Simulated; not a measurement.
`B/C=C(/C)F` + `OB[SiH3]` → `BOB[SiH3]` + `C=C(C)F`  (ligand exchange at a B–C bond)

Gas-phase electronic energies from the program, PBE0-D4/def2-TZVP geometries. CCSD(T)/CBS adds triple-zeta CCSD(T) − MP2 to the extrapolated MP2 energy (def2 sets, frozen cores). Functionals use def2-TZVPP. B3LYP here is the variant with VWN-RPA as its local correlation; programs differ in this. Each species was taken in one conformer, which may not be the lowest.

```csv
level,ΔE (kJ/mol),difference from CCSD(T)/CBS
PBE-D4,-55.0,17.8
BLYP-D4,-64.4,8.4
B3LYP-D4,-68.9,3.9
r2SCAN0-D4,-65.7,7.1
CAM-B3LYP-D4,-73.5,-0.7
PBE-QIDH,-67.2,5.6
CCSD/def2-SVP,-77.2,-4.4
MP2/def2-TZVPP,-69.7,3.1
HF/CBS(def2),-88.3,-15.5
CCSD/CBS(def2),-75.9,-3.1
CCSD(T)/CBS,-72.8,0
```

Largest T1 diagnostic among the species: 0.014.

From r2SCAN to r2SCAN0 (25 % exact exchange), in def2-TZVPP and without D4, ΔE moves by −4.7 kJ/mol. Leaving LDA and LC-ωPBE aside and taking each functional with its dispersion term where it has one, the values, not all of them listed here, spread over 21.8 kJ/mol, from BHLYP-D4 to revPBE-D4.

CCSD(T)/CBS has its own doubt, a few kJ/mol and more with outer-core shells, so smaller differences from it don't rank the levels.

Wall times of runs on species here (8 to 11 atoms): revPBE-D4/def2-TZVPP single point (4 runs), 1.1 to 2.7 s each; PBE0-D4/def2-TZVP vibrational analysis (4 runs), 53 s to 3.1 min each. They ran on 2 to 4 threads of Arm Neoverse N1 or Arm Neoverse V1. The hosts were shared with other jobs. The program was a development build.
